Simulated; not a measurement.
Dispersion coefficients C6 (hartree bohr^6) between ground-configuration atoms and ions, from the Casimir-Polder integral (3/pi) of alpha_A(iw) alpha_B(iw). Calculated with a radial shooting solver on a logarithmic mesh with Libxc functionals: scalar-relativistic Kohn-Sham, PBE, spin-polarised, spherical densities, finite nucleus; open shells are filled with parallel spins first (spin-orbit coupling, left out, can overturn this in heavy ions); Fermi nuclear charge, rms radius of each element as measured or else 0.836 A^(1/3) + 0.57 fm. Response by self-consistent Sternheimer equations with the Hartree and adiabatic LDA kernel, the relativistic mass of each level held fixed and spin-orbit coupling left out. For heavy and open-shell atoms this level of theory can miss by tens of per cent.

| C6 | Tb+ | Ar3+ | Pb2+ | Pb | He+ | Ru | F |
|---|---|---|---|---|---|---|---|
| Tb+ | 587.5 |  |  |  |  |  |  |
| Ar3+ | 58.96 | 9.588 |  |  |  |  |  |
| Pb2+ | 196.1 | 29.35 | 91.34 |  |  |  |  |
| Pb | 683.0 | 74.44 | 244.5 | 810.1 |  |  |  |
| He+ | 5.791 | 1.034 | 3.126 | 7.348 | 0.1162 |  |  |
| Ru | 567.0 | 61.40 | 201.6 | 671.0 | 6.057 | 556.0 |  |
| F | 67.29 | 10.49 | 32.36 | 84.43 | 1.123 | 69.64 | 11.52 |

Static polarisabilities (bohr^3): Tb+ ([Xe] 4f9 6s1) 69.98, Ar3+ ([Ne] 3s2 3p3) 3.542, Pb2+ ([Hg]) 13.18, Pb ([Hg] 6p2) 70.32, He+ (1s1) 0.3119, Ru ([Kr] 4d7 5s1) 59.32, F ([He] 2s2 2p5) 4.286. The combination rule 2 Ca Cb / ((alpha_b/alpha_a) Ca + (alpha_a/alpha_b) Cb) gives 681.6 for Pb-Tb+, against 683.0 from the integral.

Time and hardware: 7 timed runs behind this took 0.14 to 8.9 s of wall time each (median 2.4 s), on one thread (processor not recorded).
